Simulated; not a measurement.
Results of a calculation; reference values are marked as such.
Cm VI, configuration [Rn] 5f2 6d1 7s2 (not the ground configuration).

Level of theory: Dirac Kohn-Sham, PBE, spin-unpolarised, spherical densities, point nucleus; open shells fill j = l - 1/2 first (a radial shooting solver on a logarithmic mesh with Libxc functionals).

Energy parts (hartree):
part                       energy
total                 -31358.9184
kinetic                39501.7175
electron-nucleus      -81671.2368
Hartree                11325.5320
exchange-correlation    -514.9311

Orbitals (lengths in bohr, moments of r in powers of bohr; r(90%) holds 90 % of the orbital's charge):
orbital  occ.  eigenvalue (hartree)  r(90%)      <r>       <r^4>      <r^2>
1s1/2       2             -4730.599  0.0238  0.01278   1.549e-07  0.0002309
2s1/2       2             -900.6390  0.0839  0.05282  0.00002057   0.003380
2p1/2       2             -869.3351  0.0724  0.04253  0.00001163   0.002308
2p3/2       4             -694.9928  0.0868  0.05334  0.00002370   0.003470
3s1/2       2             -232.9438   0.204   0.1378   0.0007310    0.02191
3p1/2       2             -218.7907   0.196   0.1292   0.0006160    0.01961
3p3/2       4             -178.1644   0.223   0.1486    0.001033    0.02568
3d3/2       4             -156.2872   0.199   0.1278   0.0006463    0.01916
3d5/2       6             -148.2624   0.206   0.1334   0.0007471    0.02076
4s1/2       2             -63.27179   0.427   0.2983     0.01450     0.1006
4p1/2       2             -56.83106   0.429   0.2960     0.01463    0.09991
4p3/2       4             -46.00233   0.482   0.3336     0.02324     0.1264
4d3/2       4             -35.91618   0.486   0.3286     0.02375     0.1244
4d5/2       6             -33.95646   0.501   0.3395     0.02690     0.1326
4f5/2       6             -20.68685   0.501   0.3247     0.02650     0.1229
4f7/2       8             -20.15700   0.508   0.3300     0.02812     0.1268
5s1/2       2             -16.81124   0.861   0.6112      0.2428     0.4175
5p1/2       2             -14.22312   0.897   0.6318      0.2839     0.4480
5p3/2       4             -11.48644    1.00   0.7082      0.4469     0.5623
5d3/2       4              -7.68791    1.12   0.7743      0.6784     0.6786
5d5/2       6              -7.26713    1.15   0.7992      0.7691     0.7225
5f5/2       2              -3.04645    1.54    1.020       2.437      1.208
5f7/2       0              -2.97630    1.57    1.037       2.599      1.248
6s1/2       2              -4.63299    1.77    1.259       4.298      1.761
6p1/2       2              -3.76921    1.92    1.359       5.956      2.059
6p3/2       4              -3.17212    2.15    1.528       9.462      2.599
6d3/2       1              -2.05921    2.66    1.862       21.73      3.882
6d5/2       0              -1.98689    2.74    1.919       24.43      4.121
6f5/2       0              -1.02850    4.24    2.938       136.4      9.688
6f7/2       0              -1.01979    4.28    2.968       141.7      9.884
7s1/2       2              -1.75231    3.52    2.533       68.04      7.092
7p1/2       0              -1.47825    3.89    2.792       101.0      8.624
7p3/2       0              -1.32706    4.26    3.067       146.0      10.41
7d3/2       0              -0.96425    5.23    3.754       331.6      15.65
7d5/2       0              -0.94329    5.33    3.832       359.5      16.30

The highest occupied level is 7s1/2 at -47.683 eV. The configuration is held as typed, so some empty levels lie below it. Summed over all electrons, <r^2> = 53.91 bohr^2, which gives a Langevin (diamagnetic) susceptibility term of -42.7 x 10^-6 cm^3/mol. The density falls to 0.001 e/bohr^3 at r = 3.94 bohr.

Run time: the run behind this took 0.33 s on one thread (processor not recorded).
